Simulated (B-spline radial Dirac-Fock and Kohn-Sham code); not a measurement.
Method: Dirac-Fock energy differences between relaxed states, corrected for Breit and QED terms. Computed with a B-spline atomic structure program. Free neutral atoms.

Q: Order these X-ray lines by photon energy, lowest first.
A. Eu Lβ2
B. Ba Lγ2
C. Gd Lβ7
D. Dy Lη
E. I Lβ2
F. Am Mγ

A: F (3871.4 eV), E (4509.6 eV), B (5790.3 eV), D (6531.3 eV), A (6837.0 eV), C (7196.3 eV).
